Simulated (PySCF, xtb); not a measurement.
In(H)(vinyl)(OH) (C2H5InO), SMILES C=[CH][InH][OH].

xtb 6.7.1 with GFN2-xTB at its own geometry gives an orbital gap of 3.80 eV and a dipole moment of 3.30 D.

Geometry optimised at PBE0-D3(BJ)/def2-SVP. The structure was generated by enumeration; whether it is a known compound was not checked. The def2 effective core potentials stand for the cores of In; spin–orbit coupling is left out. The values are those of a single conformer.

**Question.** What does PySCF with M06-2X/def2-TZVP give? (Estimate from the structure and the level; the computed values follow.)

**Answer.** gap 8.02 eV (levels -9.02 and -0.99 eV), dipole 2.66 D.
